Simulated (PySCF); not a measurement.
The PySCF input:
```python
from pyscf import gto, scf, dft, solvent

mol = gto.Mole()
mol.atom = '''
    C    -0.01988719   -0.09948217   -1.26656962
    Si    0.00791311    0.00755088    0.53010163
    H    -0.91126202    0.34846772   -1.73680870
    H     0.86775006    0.32705096   -1.76305989
    H     0.03655798    1.22911263    1.47473221
    H    -1.18943448   -0.69231292    1.11923128
    H     1.20492807   -0.72113763    1.08389994
'''
mol.basis = 'def2-svp'
mol.charge = -1
mol.verbose = 4
mol.build()

mf = dft.RKS(mol)
mf.xc = 'm062x'
mf = mf.PCM()
mf.with_solvent.method = 'IEF-PCM'
mf.with_solvent.eps = 1.8819
mf.kernel()
```

Problem. What does this run give for the number of basis functions, nuclear repulsion energy, Mulliken (on the basis functions themselves) charges in atom order?

Solution. 
```
Item                                                                                                                              Result
------------------------------------------------------------------  --------------------------------------------------------------------
number of basis functions                                                                                                             57
nuclear repulsion energy                                                                                                      56.3724 Eh
Mulliken (on the basis functions themselves) charges in atom order  C1 -0.57, Si2 0.33, H3 -0.04, H4 -0.04, H5 -0.26, H6 -0.20, H7 -0.20
```
